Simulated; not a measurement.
A geometry optimisation was started from the structure below. [CH3Te]+ (intended: bonds C1–Te2, C1–H3, C1–H4, C1–H5), positions of C1 and Te2 exchanged.

```xyz
5

C      1.9097     0.0748    -0.0195
Te    -0.2067    -0.0541     0.0245
H     -0.5826    -0.7988    -0.6960
H     -0.5949    -0.1640     1.0479
H     -0.5255     0.9421    -0.3568
```
Charge +1, spin multiplicity 1.

### Question
What does the optimisation end at, by PBE/def2-TZVP with def2 ECPs, restricted as run?

### Answer
After 12 energy evaluations the energy has fallen by 2037.5 kJ/mol and it keeps the bonding that the shown geometry already has, which is not the intended one. The end point (Cs): minimum.

Final geometry:
```xyz
5

C      2.0918     0.4020    -0.1358
Te     0.1086    -0.2579     0.0961
H     -0.9710    -1.1486    -0.9182
H     -0.9855    -0.2785     1.4342
H     -0.2439     1.2829    -0.4763
```

Another start of this set ends 662.5 kJ/mol lower at this level (the intended structure, bonds C1–Te2, C1–H3, C1–H4, C1–H5; Cs). Bonds are judged by distance (1.2 times the sum of covalent radii, 1.32 for bridging hydrogen, 1.5 where pieces are held stiffly; atoms across a flat four-ring of two O, N, S or halogen bridges, and doubly bridged s-block atoms, are not joined).
